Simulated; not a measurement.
Program: an electronic-structure code. Geometries: PBE0-D4/def2-TZVP. ΔE: electronic, gas phase. CCSD(T)/CBS adds triple-zeta CCSD(T) − MP2 to the extrapolated MP2 energy (def2 sets, frozen cores). DFT in def2-TZVPP. B3LYP here is the variant with VWN-RPA as its local correlation; programs differ in this. For Ge outer-core shells are correlated without core-valence functions, which leaves a few kJ/mol of doubt a bond. Scalar relativity is left out up to krypton. One conformer a species, not always the lowest.

Reaction (substitution at a C–Ge bond): `C[O][Ge]([CH3])([OH])[OH]` + `[SH][Zn][Cl]` → `C[S][Zn][Cl]` + `C[O][GeH]([OH])[OH]`

Q: Is it downhill or uphill in electronic energy at CCSD(T)/CBS, and by how much? (Best estimate.)

A: Computed: Uphill: ΔE = +74.4 kJ/mol.

Q: What do these levels give: B3LYP-D4, ωB97X-V, B2PLYP, HF/def2-TZVPP, SCS-MP2/def2-TZVPP, CCSD(T)/def2-TZVPP? (An estimate is asked.)

A: Computed: B3LYP-D4 68.4, ωB97X-V 70.7, B2PLYP 69.9, HF/def2-TZVPP 69.5, SCS-MP2/def2-TZVPP 73.1, CCSD(T)/def2-TZVPP 76.9 kJ/mol.

Largest T1 diagnostic among the species: 0.014.

In def2-TZVPP, CCSD(T) changes the Hartree–Fock value by +7.4 kJ/mol (the triples alone add −0.6 kJ/mol) and MP2 changes it by +7.4 kJ/mol. From PBE to PBE0 (25 % exact exchange), in def2-TZVPP and without D4, ΔE moves by +4.1 kJ/mol.

Wall-clock times of runs on species here: CCSD(T)/def2-TZVPP single point (2 runs), 6.5 s to 6.3 min each. They ran on 2 to 4 threads of AMD EPYC 7R13 or Arm Neoverse V1, plus one NVIDIA H100 GPU for one of the runs. Shared hosts and GPUs; development build.
